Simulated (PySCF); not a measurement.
Compound: In(CNMe)Me3, C5H12InN.
SMILES: `C[N+]#[C-]->[In]([CH3])([CH3])[CH3]`

The closed-shell ground state was solved at several levels (PySCF, density fitting, gas phase). Isolated species at its PBE0-D3(BJ)/def2-SVP geometry, gas phase. Atoms past krypton carry effective core potentials; spin–orbit coupling is left out.

```tsv
level	basis functions	total energy (Eh)	HOMO (eV)	LUMO (eV)	gap (eV)	dipole (D)
PBE0/pcSseg-1 (def2-TZVP on In)	212	-442.2426	-6.24	-0.50	5.74	6.83
KT2/pcSseg-1 (def2-TZVP on In)	212	-448.0411	-5.19	-1.48	3.71	6.66
```

What might PBE0/def2-SVPD (248 basis functions) give for the same quantities?

Total energy -442.0911 Eh, HOMO -6.30 eV, LUMO -0.59 eV, gap 5.71 eV, dipole 6.89 D.

Over all these levels, which gives the widest orbital gap and which the narrowest?

PBE0/pcSseg-1 (def2-TZVP on In) (global hybrid, 25 % exact exchange) has the widest, 5.74 eV, and KT2/pcSseg-1 (def2-TZVP on In) (GGA) the narrowest, 3.71 eV. The two share the basis. From the narrowest to the widest the HOMO moves by -1.05 eV and the LUMO by +0.98 eV.

How far do the dipole and the HOMO energy spread over the levels?

The dipole runs from 6.66 to 6.89 D (mean 6.79 D) and the HOMO from -6.30 to -5.19 eV.

Wall time of the runs with 19 atoms in the input: PBE0/pcSseg-1 In:def2-TZVP NMR shielding, 2.7 min; TDDFT PBE0/def2-SVPD, 3.5 min; KT2/pcSseg-1 In:def2-TZVP NMR shielding, 3.5 min. They ran on one thread of Intel Xeon at 2.5 GHz. Each time covers all that its run computed. The hosts were shared, so the times are rough.
